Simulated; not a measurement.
Isoelectronic series with 6 electrons, all held in the configuration [He] 2s2 2p2, which need not be the ground one along the series. Calculated with a radial shooting solver on a logarithmic mesh with Libxc functionals: Dirac Kohn-Sham, BLYP, spin-unpolarised, spherical densities, point nucleus; open shells are shared between the two j in proportion to 2j + 1. Total energies (hartree) and mean radii <r> (bohr):

ion     E (hartree)    2p3/2    2p1/2    2s1/2    1s1/2
Pu88+   -14912.7862  0.05244  0.04260  0.05305  0.01316
Am89+   -15295.0872  0.05182  0.04183  0.05218  0.01295
Cm90+   -15685.1470  0.05121  0.04108  0.05133  0.01274
Bk91+   -16083.1947  0.05061  0.04034  0.05048  0.01253
Cf92+   -16489.4741  0.05003  0.03961  0.04965  0.01233
Es93+   -16904.2441  0.04945  0.03889  0.04883  0.01213
Fm94+   -17327.7809  0.04889  0.03818  0.04802  0.01193
Md95+   -17760.3794  0.04834  0.03748  0.04722  0.01173
No96+   -18202.3547  0.04780  0.03678  0.04643  0.01154
Lr97+   -18654.0445  0.04727  0.03609  0.04565  0.01135
Rf98+   -19115.8113  0.04675  0.03541  0.04487  0.01116
Db99+   -19588.0449  0.04624  0.03474  0.04411  0.01097
Sg100+  -20071.1653  0.04573  0.03407  0.04336  0.01078
Bh101+  -20565.6267  0.04524  0.03341  0.04261  0.01060
Hs102+  -21071.9206  0.04476  0.03276  0.04187  0.01041

Cost: 15 timed runs behind this took 0.05 s of wall time each, on one thread (processor not recorded).
